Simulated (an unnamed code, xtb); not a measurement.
One start relaxed at several levels (xtb for GFN2-xTB, else the unnamed code in def2-TZVPD; the unnamed code runs restricted): [H6NSi2]− (intended: bonds 6 H–Si, 2 N–Si), torsions set: Si1-N2-Si3-H7 = 120 deg, H4-Si1-N2-Si3 = 120 deg.

```xyz
9

Si    -0.3703     1.1718    -0.9360
N     -0.4657    -0.3804    -0.3365
Si     0.2414    -1.2838     0.8724
H      0.0428     1.1028    -2.3696
H     -1.6354     1.9855    -0.9534
H      0.5994     2.1427    -0.3264
H     -0.6650    -1.8501     1.9303
H      1.1871    -0.4065     1.6225
H      1.0656    -2.4823     0.4968
```
Charge -1, spin multiplicity 1.

Bonds are judged by distance (1.2 times the sum of covalent radii, 1.32 for bridging hydrogen, 1.5 where pieces are held stiffly; atoms across a flat four-ring of two O, N, S or halogen bridges, and doubly bridged s-block atoms, are not joined).

| level | first stationary point | lowering from it (kcal/mol) | final structure | N–Si bonds (Å) | Si–H bonds (Å) | lowest mode (cm⁻¹) | rough cost (core-s, shared machine) |
|---|---|---|---|---|---|---|---|
| GFN2-xTB | minimum | 0.0 | same bonds | 1.666 | 1.492 to 1.503 | 53 | - |
| PBE | minimum | 0.0 | same bonds | 1.662 | 1.522 to 1.532 | 51 | 300 |
| PBE0 | minimum | 0.0 | same bonds | 1.643 | 1.513 to 1.521 | 42 | 400 |
